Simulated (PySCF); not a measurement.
# Correlation energy of Cm⁺ (curium, charge +1)

[Rn] 5f7 7s1 7p1, high-spin 10P determinant (an excited configuration). All numbers are calculated (PySCF 2.14, scalar relativity by spin-free X2C-1e, in cc-pVDZ-X2C (9s8p6d4f1g, 100 functions)). Frozen: [Kr] 4d10 4f14; 35 electrons correlated.

MP2 pair energies summed by pair of shells (mhartree):

| pair | energy | share (%) |
| --- | --- | --- |
| 5f-6p | -168.51 | 19.1 |
| 5d-5f | -145.66 | 16.5 |
| 5d-5d | -102.37 | 11.6 |
| 6p-6p | -97.59 | 11.0 |
| 5d-6p | -91.25 | 10.3 |
| 5f-5f | -88.64 | 10.0 |
| 5p-5d | -27.57 | 3.1 |
| 5f-6s | -25.65 | 2.9 |
| 5d-6s | -25.15 | 2.8 |
| 6s-6p | -24.31 | 2.8 |
| 6p-7s | -16.05 | 1.8 |
| 5p-5f | -12.13 | 1.4 |
| 5f-7s | -8.28 | 0.9 |
| 6p-7p | -7.70 | 0.9 |
| 5p-5p | -7.27 | 0.8 |
| 5p-6p | -6.42 | 0.7 |
| 5s-5d | -4.07 | 0.5 |
| 5f-7p | -3.91 | 0.4 |
| 5p-6s | -3.85 | 0.4 |
| 6s-6s | -3.80 | 0.4 |
| 5d-7s | -3.13 | 0.4 |
| 5s-5p | -2.40 | 0.3 |
| 5s-5f | -1.79 | 0.2 |
| 7s-7p | -1.57 | 0.2 |
| 5d-7p | -1.53 | 0.2 |
| 6s-7s | -0.93 | 0.1 |
| 5s-6p | -0.60 | 0.1 |
| 6s-7p | -0.48 | 0.1 |
| 5s-5s | -0.46 | 0.1 |
| 5s-6s | -0.17 | 0.0 |

Total MP2 correlation energy: -883.50 mhartree.

Same-spin part -379.16 and opposite-spin part -504.34 mhartree; SCS-MP2 scales them by 1/3 and 6/5 to -731.60 mhartree.

The basis was made for the ground configuration and has no added diffuse functions, which can raise the energy of the promoted electron.

This basis was not built for core-valence correlation, so the inner-shell part is incomplete.
